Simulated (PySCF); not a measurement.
Isomers of C5H9NO, one GFN2-xTB conformer each. Single-point energies are computed at PBE0/pcSseg-1 (PySCF, gas phase, no added dispersion term), electronic only.

```json
{"SMILES": "[H]/N=C/OCC(=C)C", "GFN2-xTB relative energy (kJ/mol)": "216.7"}
{"SMILES": "O=C1CCCCN1", "GFN2-xTB relative energy (kJ/mol)": "16.1"}
{"SMILES": "C/N=C/C1COC1", "GFN2-xTB relative energy (kJ/mol)": "223.3"}
{"SMILES": "CC/C=C/C(N)=O", "GFN2-xTB relative energy (kJ/mol)": "139.7"}
{"SMILES": "COC1=CCNC1", "GFN2-xTB relative energy (kJ/mol)": "165.0"}
{"SMILES": "O=CN1CCCC1", "GFN2-xTB relative energy (kJ/mol)": "30.0"}
{"SMILES": "CN1CCCC1=O", "GFN2-xTB relative energy (kJ/mol)": "0.0"}
```

Conformers: `[H]/[N:7]=[CH:6]/[O:5][CH2:4][C:2](=[CH2:1])[CH3:3]` with C1–C2–C4–O5 -120°, C2–C4–O5–C6 -179°, C4–O5–C6–N7 1°; `[O:1]=[C:2]1[CH2:3][CH2:4][CH2:5][CH2:6][NH:7]1` with O1–C2–C3–C4 161°, C2–C3–C4–C5 49°, C3–C4–C5–C6 -64°, C4–C5–C6–N7 51°; `[CH3:1]/[N:2]=[CH:3]/[CH:4]1[CH2:5][O:6][CH2:7]1` with N2–C3–C4–C5 -131°; `[CH3:1][CH2:2]/[CH:3]=[CH:4]/[C:5]([NH2:6])=[O:7]` with C1–C2–C3–C4 -120°, C3–C4–C5–N6 -179°, C4–C5–N6–H 1° and 180°; `[CH3:1][O:2][C:3]1=[CH:4][CH2:5][NH:6][CH2:7]1` with C1–O2–C3–C4 -2°, C3–C4–C5–N6 13°, C4–C5–N6–C7 -21°, C5–N6–C7–C3 21°, O2–C3–C7–N6 167°; `[O:1]=[CH:2][N:3]1[CH2:4][CH2:5][CH2:6][CH2:7]1` with O1–C2–N3–C4 0°, C2–N3–C4–C5 166°, N3–C4–C5–C6 31°, C4–C5–C6–C7 -39°, C5–C6–C7–N3 32°; `[CH3:1][N:2]1[CH2:3][CH2:4][CH2:5][C:6]1=[O:7]` with C1–N2–C3–C4 168°, N2–C3–C4–C5 25°, C3–C4–C5–C6 -24°, C4–C5–C6–O7 -166°.

What does PBE0/pcSseg-1 give for the same structures?

```csv
SMILES,PBE0/pcSseg-1 E (Eh),PBE0/pcSseg-1 (kJ/mol),GFN2-xTB (kJ/mol),point group
O=C1CCCCN1,-325.53775,0.0,16.1,C1
CN1CCCC1=O,-325.53376,10.5,0.0,C1
O=CN1CCCC1,-325.52130,43.2,30.0,C1
CC/C=C/C(N)=O,-325.51420,61.8,139.7,C1
[H]/N=C/OCC(=C)C,-325.46789,183.4,216.7,C1
COC1=CCNC1,-325.46111,201.2,165.0,C1
C/N=C/C1COC1,-325.43852,260.5,223.3,Cs
```

GFN2-xTB puts CN1CCCC1=O lowest instead; measured from each level's own lowest isomer, the values differ by up to 77.9 kJ/mol (CC/C=C/C(N)=O: 139.7 against 61.8). As drawn, the lowest has a C=O bond, an N–H bond and a C(=O)–N unit, which the highest lacks; the highest has a four-membered ring and a C=N bond, which the lowest lacks.

Which frontier levels, dipoles and rotational constants go with these structures?

| SMILES | HOMO (eV, PBE0/pcSseg-1) | LUMO (eV) | dipole (D) | A, B, C (MHz) |
| --- | --- | --- | --- | --- |
| O=C1CCCCN1 | -6.98 | 0.72 | 4.27 | 4647, 2526, 1755 |
| CN1CCCC1=O | -6.89 | 1.04 | 4.03 | 3806, 3029, 1777 |
| O=CN1CCCC1 | -6.91 | 0.68 | 4.55 | 6276, 1964, 1577 |
| CC/C=C/C(N)=O | -7.25 | -0.77 | 3.65 | 7424, 1143, 1054 |
| [H]/N=C/OCC(=C)C | -7.37 | 0.32 | 0.95 | 6425, 1413, 1267 |
| COC1=CCNC1 | -6.30 | 1.20 | 2.14 | 6594, 1873, 1519 |
| C/N=C/C1COC1 | -7.24 | -0.18 | 1.69 | 9048, 1274, 1212 |

Cost: 7 timed runs behind this (PBE0/pcSseg-1 NMR shielding; inputs of 16 atoms) took 15 to 23 s of wall time each (median 18 s), on one thread of Intel Xeon Platinum 8488C (where recorded). Some hosts were shared with other jobs, which can slow a run.
